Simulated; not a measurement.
Question: The table gives one normalised radial function P(r) = r R(r) of At2+ in [Xe] 4f14 5d10 6p3 5f2 (r in bohr). Calculated with a radial shooting solver on a logarithmic mesh with Libxc functionals: scalar-relativistic Kohn-Sham, r2SCAN, spin-polarised, spherical densities, finite nucleus; open shells are filled with parallel spins first (spin-orbit coupling, left out, can overturn this in heavy ions); meta-GGA in the generalised Kohn-Sham scheme; Fermi nuclear charge, rms radius 5.5391 fm.

r	P
0.0008071	0.0025
0.0009396	0.0032
0.001103	0.0041
0.001284	0.0053
0.001506	0.0069
0.001754	0.0088
0.002058	0.0114
0.002396	0.0145
0.002811	0.0188
0.003273	0.0239
0.003841	0.0308
0.004471	0.0390
0.005247	0.0500
0.006108	0.0629
0.007168	0.0796
0.008345	0.0989
0.009793	0.1233
0.0114	0.1505
0.01338	0.1832
0.01558	0.2174
0.01828	0.2552
0.02128	0.2903
0.02497	0.3221
0.02907	0.3420
0.03411	0.3448
0.03971	0.3223
0.0466	0.2646
0.05425	0.1726
0.06367	0.0378
0.07412	-0.1166
0.08698	-0.2840
0.1013	-0.4154
0.1188	-0.4827
0.1383	-0.4438
0.1623	-0.2763
0.189	-0.0135
0.2218	0.3116
0.2582	0.5763
0.303	0.7041
0.3527	0.6148
0.4139	0.2942
0.4819	-0.1578
0.5655	-0.6637
0.6583	-1.0462
0.7725	-1.2486
0.8994	-1.2280
1.055	-1.0307
1.229	-0.7609
1.442	-0.4795
1.679	-0.2694
1.97	-0.1265
2.293	-0.0531
2.691	-0.0176
3.133	-0.0049
3.676	-0.0010
4.28	-0.0002
5.022	0.0000
5.847	0.0000
6.861	0.0000
7.988	0.0000
9.374	0.0000
10.91	0.0000

Which n and l does it have? It may be an empty orbital.

Answer: n = 5, l = 1: the number of nodes gives n - l - 1 = 3, the rise at small r (about r^(l+1), flatter next to the nucleus through relativity) gives l, and the extent must fit the shell. The curve is that of 5p up; the table hardly tells the two spins apart. 5p up: eigenvalue -145.14 eV, 3 radial nodes at r = 0.0662, 0.190, 0.458 bohr, <r> = 0.895 bohr, 90 % of the charge inside 1.28 bohr.

The run behind this took 0.37 s on one thread (processor not recorded).
